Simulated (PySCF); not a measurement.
Be(F)(OSiH3) (BeFH₃OSi), SMILES [Be]([O][SiH3])[F]. Heavy atoms are numbered as in [Be:1]([F:2])[O:3][SiH3:4]. Hydrogens are named by the atom that carries them.

Coordinates come from a B3LYP-D3(BJ)/def2-SVP optimisation. Other conformers were not sampled.

Method: PBE/def2-TZVPD (PySCF).

Mulliken values depend strongly on the basis, most of all with diffuse functions as here. ESP charges are fitted to the potential on shells at 1.4 to 2.0 van der Waals radii. Atomic charges (e), one atom of each kind:

```json
[
 {"atom": "Be1", "Mulliken": "-0.03", "ESP fit": "0.82", "IAO": "1.68", "meta-Löwdin": "1.54"},
 {"atom": "F2", "Mulliken": "-0.25", "ESP fit": "-0.45", "IAO": "-0.85", "meta-Löwdin": "-0.79"},
 {"atom": "O3", "Mulliken": "0.18", "ESP fit": "-0.51", "IAO": "-1.24", "meta-Löwdin": "-1.14"},
 {"atom": "Si4 (SiH3)", "Mulliken": "0.19", "ESP fit": "0.31", "IAO": "0.83", "meta-Löwdin": "0.71"},
 {"atom": "H on Si4", "Mulliken": "-0.03", "ESP fit": "-0.06", "IAO": "-0.14", "meta-Löwdin": "-0.11"}
]
```
